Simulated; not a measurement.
Input (B2GP-PLYP/def2-TZVPD):

Input:
```yaml
crystal:
  periodic: [false, false, false]
  atoms:
    - {symbol: Hf, position_ang: [-0.11430545, -0.02686156, -0.14475332]}
    - {symbol: O, position_ang: [1.66753911, 0.35492899, -0.30264684]}
    - {symbol: O, position_ang: [-0.63879008, -0.11317493, 1.60542674]}
basis:
  gaussian:
    orbitals: def2-TZVPD
hamiltonian:
  xc: {name: B2GP-PLYP}
total_charge: -1
magnetization: {spin_polarized: true, initial_magnetization: 1}
correlation: {electrons: outside_noble_gas}
```

Output:

```
Functional definition: B2GP-PLYP
integrals: 0.10 GiB planned
870 factors; integrals over basis functions are off by at most 5.9e-4 eV
mean field: 0.57 GiB planned
mean field evaluation 1: about -5383.5824 eV, gradient 3.3e1 eV
mean field evaluation 2: about -5383.6712 eV, gradient 3.3e1 eV
mean field evaluation 4: about -5388.8186 eV, gradient 2.3e0 eV
mean field evaluation 8: about -5388.9273 eV, gradient 5.7e-1 eV
mean field evaluation 16: about -5388.9447 eV, gradient 1.6e-2 eV
mean field evaluation 32: about -5388.9447 eV, gradient 6.2e-6 eV
mean field evaluation 64: about -5387.3001 eV, gradient 3.9e0 eV
mean field -5388.94470173 eV, -198.0400650305 hartree, gradient 6.2e-6 eV, S^2 0.752614; 1 other end points of the search recorded, 0 dependent functions left out
6 core orbitals not correlated
reference -5388.94479707 eV, -198.0400685342 hartree; 9, 8 occupied and 108, 109 virtual orbitals, 870 factors
second order -20.18285575 eV of doubles, -0.00000000 eV of singles
Total energy: -5396.21062513 eV, -198.3070827907 hartree
```

The spin state was set by rule; other spins were not relaxed.
